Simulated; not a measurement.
The numbers below are computed, except where a source is named.
Question: Coherent X-ray form factor from a spherical all-electron density. Code: a radial shooting solver on a logarithmic mesh with Libxc functionals. Model: Dirac Kohn-Sham, LDA (Slater exchange, Perdew-Wang correlation), spin-unpolarised, spherical densities, point nucleus.

| sin(theta)/lambda (1/angstrom) | f0 (electrons) |
|---|---|
| 0.05 | 80.342 |
| 0.1 | 78.466 |
| 0.15 | 75.639 |
| 0.2 | 72.203 |
| 0.25 | 68.483 |
| 0.3 | 64.735 |
| 0.4 | 57.720 |
| 0.5 | 51.669 |
| 0.6 | 46.559 |
| 0.8 | 38.525 |
| 1 | 32.391 |
| 1.25 | 26.325 |
| 1.5 | 21.699 |
| 2 | 16.166 |

The species is in the configuration that NIST lists as its ground one. Which atom or ion scatters so?

Answer: The radon ion Rn5+, [Hg] 6p1. Extrapolating in s^2 from the first two rows gives f0(0) = 81.0, near the electron count 81; among species with that count, the fall with angle is slower the higher Z, and the table is that of Z = 86; from so few rows the species is fixed only to a neighbour or two.

Time and hardware: the run behind this took 0.15 s of wall time on one thread (processor not recorded).
